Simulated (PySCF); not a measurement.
Isomers of C2H8O3Si2, mass 136.001 u with the commonest isotopes. The calculation used B3LYP/def2-SVPD in PySCF (dipole) on a GFN2-xTB geometry, gas phase. One conformer each, none proved a minimum here; rigid rotors.

Question: Order these by rotational constant C, largest first.
A. `[O:1]=[C:2]([OH:3])[SiH2:4][O:5][CH2:6][SiH3:7]` with O1–C2–O3–H 0°, O1–C2–Si4–O5 -21°, C2–Si4–O5–C6 49°, Si4–O5–C6–Si7 -158°
B. `[O:1]=[CH:2][O:3][CH2:4][SiH2:5][SiH2:6][OH:7]` with O1–C2–O3–C4 -1°, C2–O3–C4–Si5 26°, O3–C4–Si5–Si6 -95°, C4–Si5–Si6–O7 -158°, Si5–Si6–O7–H 179°
C. `[OH:1][Si@@H:2]1[CH2:3][O:4][CH2:5][SiH2:6][O:7]1` with H–O1–Si2–C3 151°, O1–Si2–C3–O4 -100°, Si2–C3–O4–C5 -65°, C3–O4–C5–Si6 78°, O4–C5–Si6–O7 -42°

Answer: C (1157 MHz), B (870.2 MHz), A (702.2 MHz).

Question: Order these by out-of-plane moment Σ m c² = (Ia + Ib − Ic)/2, largest first.
A. `[CH3:1][CH:2]1[O:3][SiH2:4][O:5][SiH2:6][O:7]1` with C1–C2–O3–Si4 157°, C2–O3–Si4–O5 -20°, O3–Si4–O5–Si6 1°, Si4–O5–Si6–O7 -1°
B. `[OH:1][Si@@H:2]1[CH2:3][O:4][CH2:5][SiH2:6][O:7]1` with H–O1–Si2–C3 151°, O1–Si2–C3–O4 -100°, Si2–C3–O4–C5 -65°, C3–O4–C5–Si6 78°, O4–C5–Si6–O7 -42°
C. `[O:1]=[C:2]([SiH3:3])[O:4][CH2:5][O:6][SiH3:7]` with O1–C2–O4–C5 -1°, C2–O4–C5–O6 -78°, O4–C5–O6–Si7 71°
D. `[O:1]=[CH:2][O:3][CH2:4][SiH2:5][SiH2:6][OH:7]` with O1–C2–O3–C4 -1°, C2–O3–C4–Si5 26°, O3–C4–Si5–Si6 -95°, C4–Si5–Si6–O7 -158°, Si5–Si6–O7–H 179°
E. `[O:1]=[C:2]([OH:3])[SiH2:4][O:5][CH2:6][SiH3:7]` with O1–C2–O3–H 0°, O1–C2–Si4–O5 -21°, C2–Si4–O5–C6 49°, Si4–O5–C6–Si7 -158°

Answer: C (39.09 u·Å²), D (34.86 u·Å²), B (28.33 u·Å²), E (23.58 u·Å²), A (12.95 u·Å²).

Question: Order these by dipole moment, smallest first.
A. `[CH3:1][CH:2]1[O:3][SiH2:4][O:5][SiH2:6][O:7]1` with C1–C2–O3–Si4 157°, C2–O3–Si4–O5 -20°, O3–Si4–O5–Si6 1°, Si4–O5–Si6–O7 -1°
B. `[O:1]=[CH:2][O:3][CH2:4][SiH2:5][SiH2:6][OH:7]` with O1–C2–O3–C4 -1°, C2–O3–C4–Si5 26°, O3–C4–Si5–Si6 -95°, C4–Si5–Si6–O7 -158°, Si5–Si6–O7–H 179°
C. `[OH:1][Si@@H:2]1[CH2:3][O:4][CH2:5][SiH2:6][O:7]1` with H–O1–Si2–C3 151°, O1–Si2–C3–O4 -100°, Si2–C3–O4–C5 -65°, C3–O4–C5–Si6 78°, O4–C5–Si6–O7 -42°

Answer: A (0.67 D), C (1.13 D), B (1.63 D).

| SMILES | point group | Ia (u·Å²) | Ib (u·Å²) | Ic (u·Å²) | κ | μa (D) | μb (D) | μc (D) |
| --- | --- | --- | --- | --- | --- | --- | --- | --- |
| O=COC[SiH2][SiH2]O | C1 | 133.58 | 516.89 | 580.74 | -0.93 | 0.91 | 0.19 | 1.33 |
| O[Si@@H]1COC[SiH2]O1 | C1 | 181.15 | 312.42 | 436.91 | -0.44 | 0.44 | 0.63 | 0.83 |
| CC1O[SiH2]O[SiH2]O1 | Cs | 190.85 | 268.63 | 433.57 | -0.03 | 0.42 | 0.01 | 0.51 |
| O=C([SiH3])OCO[SiH3] | C1 | 140.98 | 511.08 | 573.88 | -0.92 | 1.32 | 0.85 | 0.11 |
| O=C(O)[SiH2]OC[SiH3] | C1 | 133.55 | 633.31 | 719.70 | -0.94 | 0.86 | 0.47 | 0.46 |

Time and hardware: 5 timed runs behind this (TDDFT B3LYP/def2-SVPD; inputs of 15 atoms) needed 42 to 94 s of wall time each (median 52 s), on one thread of Arm Neoverse N1 or Arm Neoverse V1. The hosts were shared with other jobs.
